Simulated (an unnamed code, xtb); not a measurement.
Molecule: OsO, charge 0, multiplicity 3. The spin state was set by rule; other spins were not relaxed. SMILES: [O]=[Os]

Atoms: Os1, O2. Bonds: Os1-O2.

Optimised bond lengths (Å) and angles (degrees) at several levels: GFN-FF with xtb; GFN1-xTB with xtb; GFN2-xTB with xtb; HF/def2-TZVP with the unnamed code; PBE/def2-TZVP with the unnamed code; B3LYP-D3(BJ)/def2-TZVP with the unnamed code; wB97X-V/def2-TZVP with the unnamed code.

| coordinate | GFN-FF | GFN1-xTB | GFN2-xTB | HF/def2-TZVP | PBE/def2-TZVP | B3LYP-D3(BJ)/def2-TZVP | wB97X-V/def2-TZVP |
|---|---|---|---|---|---|---|---|
| Os1-O2 | 1.791 | 1.687 | 1.706 | 1.837 | 1.674 | 1.666 | 1.651 |

The HF and DFT runs are unrestricted. The HF solution is heavily spin-contaminated (⟨S²⟩ = 3.14, against 2 for a pure triplet), so its bond length is not that of a clean triplet state. ⟨S²⟩ is 2.10 with PBE and 2.01 with B3LYP-D3(BJ) and wB97X-V.
